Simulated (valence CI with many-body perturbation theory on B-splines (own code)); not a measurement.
Ts⁷⁶⁺: magnetic and hyperfine properties of the levels

Calculated by configuration interaction combined with many-body perturbation theory (CI+MBPT): five valence electrons over a frozen Dirac-Fock core [Kr], radial functions for each j: 7 s, 7 p, 8 d, 6 f, 4 g, 1 h, with the one-electron correlation potential Σ1, the two-electron term Σ2, the three-electron term Σ3, Breit, model QED; selected CI, second order for the rest (own B-spline code, finite nucleus).

No measured spectrum was set against this ion. As an estimate, large intervals hold to a few tenths of a per cent, small ones and those within an open d or f shell to about a per cent. The list stops below the first excitations out of the core. Only levels of the ground parity were solved; by the run's estimate the other parity begins above the list, which can be wrong where configurations are misplaced. The start configuration was taken from a lighter ion of the sequence.

A/g_I is the dipole constant over the nuclear g factor μ/I (μ in nuclear magnetons, uniformly magnetised nucleus), B/Q the quadrupole constant per barn. Both hold the static response of the core; the bare values leave it out. Large factors of s and p1/2 electrons are usually good to 5 to 10 %; those of open d and f shells near neutrality can be off by tens of per cent, and small factors of p3/2, d and f electrons come from cancelling terms and can be off by a factor of two or in sign, in half-filled shells by more. B is blank for J = 1/2, where it vanishes, and for nearly pure S terms. Energies count from the lowest level.

Levels are named by their leading jj configuration (3d3/2^4 stands for four electrons in 3d with j = 3/2), which in mixed levels can hold well under half, so a name can repeat and another be missing. Letters in brackets count levels of one name in rising energy.

```
                      Level  E (cm⁻¹)      g  A/g_I (MHz)  A/g_I bare  B/Q (MHz/b)  B/Q bare
      (4d3/2^4 4d5/2) J=5/2         0  1.204        56800       62300       140000    132000
(4d3/2^3 4d5/2^2) J=5/2 [a]   1492700  1.302        26200       32300        37100     34200
(4d3/2^3 4d5/2^2) J=7/2 [a]   1557300  1.166        63900       68600       169000    163000
   (4d3/2^3 4d5/2^2) J=11/2   1568500  1.081        91200       95300       -43300    -44700
(4d3/2^3 4d5/2^2) J=3/2 [a]   1570300  1.089        92600       97200       128000    123000
    (4d3/2^3 4d5/2^2) J=9/2   1602300  1.120        79000       83400       162000    155000
(4d3/2^3 4d5/2^2) J=5/2 [b]   1627800  1.112        82000       86400       -17800    -16600
(4d3/2^3 4d5/2^2) J=7/2 [b]   1650000  1.045       103000      106000      -193000   -186000
    (4d3/2^3 4d5/2^2) J=1/2   1662100  1.653       -69000      -58600                       
(4d3/2^3 4d5/2^2) J=3/2 [b]   1770000  0.813       169000      171000      -189000   -182000
```

Run time: the run behind this took 2.5 min of wall time on one thread of Intel Xeon Platinum 8375C (Ice Lake). The host was shared with other jobs, which can slow a run.
